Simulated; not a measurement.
Values are calculated unless marked as measured or tabulated.
Species: the tantalum ion Ta2+. Configuration: [Xe] 4f14 5d3.

Level of theory: non-relativistic Kohn-Sham, PBE, spin-unpolarised, spherical densities, point nucleus; relativity is left out, which matters for an element this heavy (a radial shooting solver on a logarithmic mesh with Libxc functionals).

Energy parts (eV):
total: -402802.50
kinetic: 402696.73
electron-nucleus: -958183.15
Hartree: 160833.25
exchange-correlation: -8149.33

Orbitals (lengths in bohr, moments of r in powers of bohr; <r^-3> diverges for s and p1/2; r(max) is where P^2 peaks; r(90%) holds 90 % of the orbital's charge):
orbital	occ.	eigenvalue (eV)	r(max)	<r^2>	r(90%)	<r^-3>
1s	2	-61978.10	0.01377	0.0005756	0.0369	-
2s	2	-10166.09	0.07505	0.009023	0.134	-
2p	6	-9738.649	0.05828	0.006675	0.120	13590
3s	2	-2319.991	0.2064	0.05673	0.325	-
3p	6	-2122.625	0.1946	0.05252	0.317	2893
3d	10	-1754.773	0.1537	0.04094	0.290	508.8
4s	2	-470.6908	0.4653	0.2805	0.715	-
4p	6	-388.7755	0.4665	0.2916	0.735	653.6
4d	10	-239.8563	0.4639	0.3197	0.787	98.96
5s	2	-75.1300	1.080	1.629	1.73	-
5p	6	-52.0459	1.168	2.031	1.96	89.65
4f	14	-47.1476	0.4343	0.4804	1.03	18.20
5d	3	-18.9201	1.525	4.443	3.02	6.495

The highest occupied level is 5d at -18.920 eV. Summed over all electrons, <r^2> = 41.90 bohr^2, which gives a Langevin (diamagnetic) susceptibility term of -33.2 x 10^-6 cm^3/mol. Virial ratio -V/T = 2.00026.

Time and hardware: the calculation behind this took 0.17 s of wall time on one thread (processor not recorded).
